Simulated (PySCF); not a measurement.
Electron correlation in Th⁷⁵⁺ (thorium, charge +75)

[Ne] 3s2 3p3, high-spin 4S determinant. Computed with PySCF 2.14 in an uncontracted even-tempered set (16 s from 26 bohr⁻², ratio 2.5; 10 p from 34 bohr⁻², ratio 2.5; 4 d from 130 bohr⁻², ratio 2.7; 4 f from 190 bohr⁻², ratio 2.7), with the non-relativistic Hamiltonian (point nucleus). Frozen: 1s2; 13 electrons correlated; the 17 highest virtual orbitals of each spin left out.

```tsv
level	correlation energy (mhartree)
CCSD	-529.75
(T)	-0.45
CCSD(T)	-530.20
```

Diagnostics: T1 = 9.9e-05, D1 = 0.0003, largest double amplitude 0.017.

Is a single reference adequate?

Yes, within this model without spin-orbit coupling: T1 lies below 0.03 and no double amplitude reaches 0.07.

At this charge a non-relativistic calculation is a model, useful for the Z dependence of the correlation energy.

Spin-orbit coupling is strong in this species, so the high-spin LS determinant is a model state.
